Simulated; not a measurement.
One change: `FC[SiH2]F` becomes `C=CC[SiH2]F`.

PBE0-D4/def2-TZVP geometries, multiplicity 1. Each molecule was computed in one conformer, which needn't be the lowest.

```
                                      property  `FC[SiH2]F`
           HOMO–LUMO gap (PBE/def2-TZVPP) / eV         6.48
             HOMO energy (PBE/def2-TZVPP) / eV        -7.29
size of the dipole moment (PBE/def2-TZVPP) / D         2.03
         LUMO energy (ωB97M-V/def2-TZVPP) / eV         1.82
            HOMO energy (PBE0/def2-TZVPP) / eV        -8.86
         HOMO–LUMO gap (B3LYP/def2-TZVPP) / eV         8.49
```

Problem. Give the same properties after the change, and the shifts. (Best estimate.)

Solution. The calculation gave: 
```tsv
property	`C=CC[SiH2]F`	shift
HOMO–LUMO gap (PBE/def2-TZVPP) / eV	5.11	-1.37
HOMO energy (PBE/def2-TZVPP) / eV	-6.30	0.99
size of the dipole moment (PBE/def2-TZVPP) / D	1.34	-0.69
LUMO energy (ωB97M-V/def2-TZVPP) / eV	1.78	-0.04
HOMO energy (PBE0/def2-TZVPP) / eV	-7.41	1.45
HOMO–LUMO gap (B3LYP/def2-TZVPP) / eV	6.77	-1.72
```

With PBE0 the HOMO rises by 1.45 eV and the LUMO falls by 0.30 eV, so the gap narrows by about 1.75 eV. PBE moves the HOMO by 0.99 eV and ωB97M-V by 1.55 eV. The zero-point energy changes by 107.1 kJ/mol with +12 modes. Dipoles are sizes alone; their direction can turn.

B3LYP here is the variant with VWN-RPA as its local correlation; programs differ in this.

Positive LUMOs are unbound, so they and the gaps depend on the basis.

Wall times of runs on species here (8 to 12 atoms): PBE0-D4/def2-TZVPP single point (2 runs), 3.2 to 4.6 s each on 2 threads; PBE0-D4/def2-TZVP vibrational analysis (2 runs), 81 s to 1.7 min each on 2 threads, plus one NVIDIA H100 GPU for one of the runs. They ran on AMD EPYC 7R13 or Arm Neoverse V1. The hosts and some GPUs were shared, so the times are rough. The program was a development build.
